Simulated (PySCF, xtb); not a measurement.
B(H)(Cl)2(MeCN) (C2H4BCl2N), SMILES N#CC.B(Cl)Cl (of its parts, which are bonded in the computed structure), neutral, multiplicity 1.

Harmonic wavenumbers (cm⁻¹) from GFN2-xTB (xtb 6.7.1) at its own minimum, in rising order: 30, 61, 86, 197, 270, 300, 381, 390, 555, 559, 676, 946, 961, 979, 987, 1070, 1354, 1382, 1382, 2389, 2560, 3003, 3006, 3011.

Problem. What does B3LYP-D3(BJ)/def2-SVP (PySCF) give at its own minimum? (Estimate from the structure and the level; the computed values follow.)

Solution. 21, 69, 101, 218, 278, 317, 437, 484, 612, 667, 739, 997, 1035, 1036, 1042, 1054, 1383, 1430, 1430, 2464, 2566, 3047, 3145, 3146. Paired by order, the mean absolute difference is 51 cm⁻¹ and the zero-point energies are 37.9 and 39.6 kcal/mol.
